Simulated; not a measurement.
The numbers below are computed, except where a source is named.
Task: Valence configurations of neutral uranium (all share [Rn]). Level of theory: scalar-relativistic Kohn-Sham, r2SCAN, spin-polarised, spherical densities, finite nucleus; open shells are filled with parallel spins first (spin-orbit coupling, left out, can overturn this in heavy ions); meta-GGA in the generalised Kohn-Sham scheme; Fermi nuclear charge, rms radius 5.8571 fm (a radial shooting solver on a logarithmic mesh with Libxc functionals). Order these by energy: 5f4 7s2; 5f3 6d1 7s2; 5f1 6d3 7s2; 5f2.5 6d2 7s1 7p0.5; 5f2 6d2 7s2; 5f3 6d1 7p2; 5f3 6d0.5 7s2 7p0.5; 5f4 6d1 7s1; 5f3 6d1 7s1 7p1; 5f3 6d2 7s1.

Result: From the lowest, in eV above it: 5f4 7s2 0.000; 5f3 6d1 7s2 0.449; 5f3 6d2 7s1 0.854; 5f4 6d1 7s1 1.079; 5f3 6d0.5 7s2 7p0.5 1.289; 5f2.5 6d2 7s1 7p0.5 2.228; 5f3 6d1 7s1 7p1 2.320; 5f2 6d2 7s2 2.667; 5f3 6d1 7p2 5.867; 5f1 6d3 7s2 6.796. NIST lists [Rn] 5f3 6d1 7s2 as the ground configuration; this level of theory puts 5f4 7s2 lower, by 0.449 eV. The energies are those of spherical high-spin densities, not of single terms.

Cost: 10 timed runs behind this took 0.23 to 0.49 s of wall time each (median 0.27 s), on one thread (processor not recorded).
